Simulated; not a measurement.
Polarisability of the rutherfordium ion Rf+, [Rn] 5f14 6d1 7s2, at imaginary frequency. Method: scalar-relativistic Kohn-Sham, LDA (Slater exchange, Perdew-Wang correlation), spin-polarised, spherical densities, finite nucleus; open shells are filled with parallel spins first (spin-orbit coupling, left out, can overturn this in heavy ions); Fermi nuclear charge, rms radius 5.95 fm (estimated from 0.836 A^(1/3) + 0.57 fm); computed with a radial shooting solver on a logarithmic mesh with Libxc functionals. Response by self-consistent Sternheimer equations with the Hartree and adiabatic LDA kernel, the relativistic mass of each level held fixed and spin-orbit coupling left out.

w (hartree)  alpha1(iw) (bohr^3)
0.00266                    43.95
0.0143                     43.81
0.0360                     43.04
0.0697                     40.86
0.118                      36.56
0.186                      30.19
0.280                      22.85
0.413                      16.07
0.605                      10.81
0.892                      7.093
1.35                       4.515
2.12                       2.688
3.59                       1.397
6.94                      0.5541
17.5                      0.1254

Static values: alpha1 = 43.95 bohr^3 (6.513 angstrom^3; uncoupled 79.20). C6 = 459.1, triple-dipole C9 = 13720 atomic units. One-pole (London) frequency 4 C6 / (3 alpha1^2) = 0.317 hartree, against 0.365 for minus the highest occupied eigenvalue.

The run behind this needed 2.7 s of wall time on one thread (processor not recorded).
